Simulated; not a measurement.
## Energy profile

The step: SiH₃F ([F][SiH3]) + C₂H₃ ([CH][CH2]) → SiH₂F ([F][SiH2]) + C₂H₄ (C=C); bonds formed: H1–C4; bonds broken: H1–Si2 (atoms numbered as in the saddle structure below).

```
atom    x (Å)    y (Å)    z (Å)
  H1   0.4495   0.0068   0.5449
 Si2   1.5849  -0.9367  -0.0032
  F3   1.1106  -1.4040  -1.4638
  C4  -0.9508   0.8971   0.6856
  C5  -1.7041   0.8207  -0.3808
  H6   1.7534  -2.1521   0.8346
  H7   2.8813  -0.2252  -0.1483
  H8  -1.0532   1.4182   1.6291
  H9  -1.4152   0.2278  -1.2458
 H10  -2.6565   1.3474  -0.4524
```

Electronic energies by CCSD(T) at an estimated basis limit (MP2 extrapolated from triple and quadruple zeta, plus CCSD(T) − MP2 in triple zeta), on PBE0-D4/def2-TZVP structures; C₂H₆FSi, doublet; no counterpoise correction; spin–orbit coupling, which lowers free halogen atoms and radicals such as OH and SH, is left out. Computed with an electronic-structure code (basis: def2-TZVPP and def2-QZVPP); correlated methods freeze the cores; orbitals are unrestricted. Extrapolation: Hartree–Fock as exp(−7.88 √X), correlation as X^−2.97.

(1) Give the profile in kcal/mol, counted from the separated reactants. (To be estimated.)

No T1 diagnostic of these runs exceeds 0.042. ⟨S²⟩ of the unrestricted Hartree–Fock references: 0.75 to 0.96 (a pure state has 0.75). The unrestricted reference is spin-contaminated, which hurts MP2 most. The start structure is not quite a true minimum (one mode of 41i cm⁻¹). The end structure is not quite a true minimum (one mode of 34i cm⁻¹).

## Answers

(1) The calculation gives:
```csv
point,kcal/mol
"separated: SiH₃F (linked as [F][SiH3]; H1, Si2, F3, H6, H7; singlet) + C₂H₃ (linked as [CH][CH2]; C4, C5, H8, H9, H10; doublet)",0.00
start structure,-1.31
saddle,5.86
end structure,-20.19
"separated: C₂H₄ (linked as [CH2][CH2]; H1, C4, C5, H8, H9, H10; singlet) + SiH₂F (linked as [F][SiH2]; Si2, F3, H6, H7; doublet)",-19.19
```

Radical steps of this kind take place in plasma deposition and etching.

For scale, one of the runs: CCSD(T)/def2-TZVPP, 219 basis functions, launched by `dft run in.yaml --threads 8 --pin off --events-out ev --progress --plain --max-ram 19148MiB`. Time: 41 s of wall clock on 8 CPU threads of an AMD EPYC 9R45; the host was shared. Peak host memory: 9 GiB.
